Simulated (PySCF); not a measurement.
Problem. What does the PBE0-D3(BJ)/def2-SVP structure of `[Si]1(CCC1)(F)Cl` look like in three dimensions?

Solution. 
Z-matrix in Å and degrees, rows numbered from 1:
```
F 
Si  1  1.6231
Cl  2  2.0605  1  105.95
C   2  1.8661  1  115.90  3   133.24
C   4  1.5644  2   86.96  1   113.28
C   5  1.5644  4  103.58  2     1.97
H   4  1.0997  2  116.44  1    -2.83
H   4  1.0996  2  115.65  1  -131.62
H   5  1.0997  4  111.42  2  -117.85
H   5  1.0996  4  111.65  2   122.31
H   6  1.0993  2  116.20  1   130.84
H   6  1.0999  2  115.71  1     2.17
```

Si2 (fluorine-bound silicon) has angles from 82.4° to 118.2°. The 4-membered ring Si2–C4–C5–C6 has internal angles of 82.4° to 103.6°; it is almost planar, 0.01 Å rms from its mean plane, widest ring torsion 2°.

Method: PBE0-D3(BJ)/def2-SVP geometry optimisation, gas phase in PySCF.

Point group: Cs (every atom within 0.08 Å of its image). Whether it is a minimum is left open (no frequencies).

On Arm Neoverse V1, one thread, shared host with 32 logical CPUs at a one-minute load of 32, this took 61 s and 0.48 GiB of memory at its peak. These figures are those of the optimisation.
